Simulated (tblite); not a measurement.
A geometry optimisation, step by step.

Species: C3H12AlAs.
SMILES with atom numbers: `[CH3:1][CH2:2][CH2:3][AlH2-:4][AsH3+:5]` (hydrogens: H6, H7, H8 on C1; H9, H10 on C2; H11, H12 on C3; H13, H14 on Al4; H15, H16, H17 on As5)

Computed with GFN2-xTB (tblite), gas phase: L-BFGS steps from a force-field or distance-geometry start until the largest atomic force falls under 0.01 eV/Å. 8 of its 150 geometries are shown.

Step 0: E = -432.7245 eV, largest atomic force 2.286 eV/Å
```
atom  x, y, z in Å  |  force x, y, z in eV/Å
C1     -1.470   -0.846    0.612   -0.961  -0.500   1.041
C2     -1.667    0.576    0.140   -0.485   0.715   0.551
C3     -0.565    1.072   -0.763    1.068   0.282   0.157
Al4     1.117    0.959    0.269   -0.655   1.735   1.337
As5     2.257   -1.086   -0.460   -0.472   0.727   0.099
H6     -2.170   -0.959    1.496    0.802  -0.354  -0.920
H7     -1.718   -1.607   -0.134    0.019   0.219   0.020
H8     -0.432   -1.020    0.966   -0.411   0.294  -0.131
H9     -1.684    1.199    1.082    0.154  -0.292  -0.895
H10    -2.629    0.757   -0.361   -0.135  -0.464   0.281
H11    -0.476    0.503   -1.705   -0.738   0.319  -0.232
H12    -0.751    2.158   -0.930    0.046  -0.635  -0.536
H13     0.829    0.682    1.855    0.505  -0.254  -0.395
H14     1.998    2.258    0.057    0.360  -0.486  -0.098
H15     2.244   -1.216   -2.039    0.511  -0.665   1.158
H16     3.704   -1.136    0.131   -0.774  -0.846  -0.800
H17     1.405   -2.282    0.073    1.166   0.206  -0.638
```

Step 21: E = -434.1813 eV, largest atomic force 0.114 eV/Å
```
atom  x, y, z in Å  |  force x, y, z in eV/Å
C1     -1.522   -0.817    0.605    0.002  -0.016  -0.027
C2     -1.768    0.626    0.192    0.016   0.004  -0.024
C3     -0.631    1.136   -0.719    0.000   0.010   0.058
Al4     1.015    1.281    0.429    0.066  -0.042  -0.052
As5     2.252   -0.991   -0.421   -0.015   0.083   0.076
H6     -2.202   -1.123    1.397    0.002  -0.004  -0.007
H7     -1.657   -1.488   -0.241    0.042  -0.033  -0.059
H8     -0.489   -0.911    0.962    0.001  -0.012   0.060
H9     -1.796    1.242    1.101   -0.041   0.012  -0.077
H10    -2.739    0.702   -0.308   -0.013   0.036   0.066
H11    -0.550    0.461   -1.593   -0.022   0.062   0.072
H12    -0.943    2.108   -1.138    0.025  -0.041  -0.016
H13     1.005    0.791    1.913   -0.037  -0.001   0.074
H14     2.239    2.198    0.114   -0.003  -0.002  -0.075
H15     2.428   -1.420   -1.837    0.024  -0.020  -0.057
H16     3.635   -1.444   -0.090   -0.040   0.017  -0.021
H17     1.716   -2.339   -0.076   -0.004  -0.052   0.008
```

Step 43: E = -434.2237 eV, largest atomic force 0.248 eV/Å
```
atom  x, y, z in Å  |  force x, y, z in eV/Å
C1     -1.508   -0.830    0.584    0.057   0.047  -0.007
C2     -1.792    0.618    0.212    0.061  -0.087  -0.073
C3     -0.635    1.174   -0.642   -0.134   0.024  -0.002
Al4     1.068    1.256    0.405    0.014   0.089   0.076
As5     2.101   -1.056   -0.364   -0.079  -0.195  -0.131
H6     -2.318   -1.259    1.162   -0.154  -0.061   0.067
H7     -1.352   -1.440   -0.307   -0.013   0.021  -0.028
H8     -0.599   -0.867    1.189    0.152   0.001   0.046
H9     -1.867    1.206    1.136   -0.053  -0.021  -0.093
H10    -2.749    0.685   -0.318    0.045   0.008   0.037
H11    -0.532    0.541   -1.548   -0.030   0.011   0.064
H12    -0.953    2.151   -1.034    0.032   0.084  -0.016
H13     1.134    0.992    1.952   -0.018  -0.032  -0.061
H14     2.325    1.992   -0.169    0.053   0.018  -0.027
H15     2.363   -1.363   -1.809    0.016   0.094   0.115
H16     3.525   -1.283   -0.023    0.026  -0.011  -0.012
H17     1.783   -2.505   -0.136    0.024   0.010   0.044
```

Step 64: E = -434.2572 eV, largest atomic force 0.078 eV/Å
```
atom  x, y, z in Å  |  force x, y, z in eV/Å
C1     -1.458   -0.818    0.599   -0.012  -0.029  -0.001
C2     -1.815    0.604    0.189    0.007  -0.015  -0.005
C3     -0.659    1.246   -0.595    0.007   0.005  -0.023
Al4     1.094    1.245    0.378   -0.007  -0.057   0.024
As5     1.969   -1.188   -0.281    0.050  -0.024   0.042
H6     -2.291   -1.302    1.103   -0.019  -0.005   0.048
H7     -1.202   -1.410   -0.285    0.020  -0.004  -0.001
H8     -0.591   -0.810    1.271   -0.045   0.062  -0.017
H9     -2.010    1.198    1.086   -0.021  -0.025   0.020
H10    -2.734    0.592   -0.407    0.001   0.000   0.003
H11    -0.534    0.679   -1.538   -0.003   0.009  -0.010
H12    -0.986    2.246   -0.920    0.027   0.016  -0.003
H13     1.238    1.036    1.924    0.009   0.016  -0.027
H14     2.365    1.836   -0.335    0.010  -0.013   0.008
H15     2.277   -1.251   -1.735    0.037   0.029  -0.019
H16     3.418   -1.200    0.057   -0.059  -0.001  -0.047
H17     1.913   -2.690   -0.222   -0.003   0.034   0.009
```

Step 85: E = -434.2649 eV, largest atomic force 0.033 eV/Å
```
atom  x, y, z in Å  |  force x, y, z in eV/Å
C1     -1.468   -0.804    0.628    0.001   0.011  -0.009
C2     -1.845    0.597    0.164    0.013   0.005  -0.005
C3     -0.667    1.251   -0.581    0.002  -0.008  -0.008
Al4     1.098    1.192    0.375   -0.033  -0.004   0.004
As5     1.981   -1.214   -0.261   -0.005  -0.005  -0.019
H6     -2.295   -1.294    1.138    0.008   0.027  -0.002
H7     -1.175   -1.418   -0.229    0.002  -0.003   0.009
H8     -0.614   -0.737    1.313   -0.019   0.001   0.004
H9     -2.099    1.202    1.038   -0.011  -0.016  -0.012
H10    -2.733    0.547   -0.476    0.010   0.011   0.024
H11    -0.551    0.728   -1.550    0.024  -0.012   0.000
H12    -0.962    2.275   -0.864   -0.007  -0.015   0.009
H13     1.268    1.037    1.921    0.005   0.000   0.006
H14     2.378    1.727   -0.371    0.000   0.017  -0.005
H15     2.277   -1.168   -1.718   -0.003   0.013   0.010
H16     3.429   -1.193    0.053    0.006  -0.006  -0.002
H17     1.968   -2.716   -0.291    0.009  -0.017  -0.005
```

Step 106: E = -434.2696 eV, largest atomic force 0.056 eV/Å
```
atom  x, y, z in Å  |  force x, y, z in eV/Å
C1     -1.504   -0.783    0.681    0.014   0.015  -0.024
C2     -1.851    0.598    0.142   -0.007  -0.010  -0.005
C3     -0.641    1.206   -0.589   -0.052  -0.018  -0.011
Al4     1.102    1.170    0.403    0.016  -0.008   0.008
As5     1.989   -1.244   -0.266   -0.003   0.025   0.008
H6     -2.351   -1.240    1.188   -0.008   0.013   0.011
H7     -1.193   -1.440   -0.137    0.011   0.002   0.019
H8     -0.671   -0.691    1.389   -0.008  -0.011  -0.023
H9     -2.135    1.242    0.978    0.017   0.006   0.004
H10    -2.718    0.527   -0.525    0.022   0.001   0.006
H11    -0.509    0.649   -1.539    0.020   0.015   0.027
H12    -0.907    2.227   -0.910   -0.008  -0.019  -0.009
H13     1.281    1.002    1.949   -0.006  -0.004  -0.018
H14     2.361    1.763   -0.333    0.009  -0.024   0.009
H15     2.255   -1.036   -1.715   -0.005   0.010   0.007
H16     3.443   -1.201    0.024   -0.003   0.014  -0.003
H17     2.043   -2.736   -0.452   -0.010  -0.006  -0.006
```

Step 128: E = -434.2733 eV, largest atomic force 0.027 eV/Å
```
atom  x, y, z in Å  |  force x, y, z in eV/Å
C1     -1.518   -0.771    0.714    0.000  -0.003   0.000
C2     -1.840    0.598    0.131    0.003   0.004  -0.006
C3     -0.618    1.165   -0.610    0.010   0.002  -0.009
Al4     1.102    1.151    0.426    0.002  -0.006   0.001
As5     1.974   -1.245   -0.264    0.003   0.019   0.001
H6     -2.370   -1.187    1.248    0.015   0.007  -0.015
H7     -1.232   -1.464   -0.083   -0.005   0.004   0.012
H8     -0.674   -0.676    1.408   -0.014   0.004  -0.011
H9     -2.118    1.272    0.946    0.012   0.003   0.002
H10    -2.701    0.524   -0.541   -0.017  -0.020   0.008
H11    -0.462    0.555   -1.522   -0.006  -0.013  -0.001
H12    -0.879    2.162   -0.998   -0.002   0.013   0.012
H13     1.242    0.976    1.972   -0.010   0.002   0.015
H14     2.388    1.741   -0.261    0.008   0.004  -0.010
H15     2.197   -0.902   -1.695    0.004  -0.002   0.019
H16     3.433   -1.175   -0.002   -0.004   0.000  -0.011
H17     2.069   -2.712   -0.581    0.000  -0.017  -0.007
```

Step 149: E = -434.2742 eV, largest atomic force 0.007 eV/Å
```
atom  x, y, z in Å  |  force x, y, z in eV/Å
C1     -1.511   -0.770    0.712    0.001   0.001  -0.002
C2     -1.829    0.601    0.134   -0.002   0.001  -0.002
C3     -0.615    1.153   -0.632   -0.005  -0.001  -0.004
Al4     1.092    1.147    0.426    0.005   0.001   0.005
As5     1.989   -1.246   -0.243   -0.002  -0.003  -0.004
H6     -2.362   -1.180    1.252    0.001  -0.003   0.001
H7     -1.237   -1.464   -0.088    0.001   0.001   0.004
H8     -0.662   -0.681    1.399   -0.004  -0.001  -0.002
H9     -2.079    1.280    0.954   -0.001   0.000   0.007
H10    -2.708    0.534   -0.517   -0.002  -0.002  -0.002
H11    -0.479    0.534   -1.541    0.007  -0.001  -0.001
H12    -0.876    2.151   -1.020    0.002   0.002   0.002
H13     1.183    0.988    1.978   -0.001   0.003  -0.003
H14     2.395    1.737   -0.231    0.000   0.000  -0.001
H15     2.175   -0.872   -1.671   -0.006   0.000   0.001
H16     3.455   -1.192   -0.027    0.005  -0.002   0.003
H17     2.061   -2.707   -0.597    0.000   0.004   0.000
```

Q: Summarise the path.

A: The energy falls by 35.74 kcal/mol from step 0 to step 149; nine tenths of that is first reached at step 12. It falls at every step. The largest force goes from 2.286 to 0.007 eV/Å. Among the bonds Al4–As5 changes most, from 2.452 to 2.642 Å; the atoms move by 0.453 Å rms after alignment.

What follows is the cost of the whole relaxation. The run took 0.79 s wall on one thread, Arm Neoverse V2 (aarch64), on a shared host.
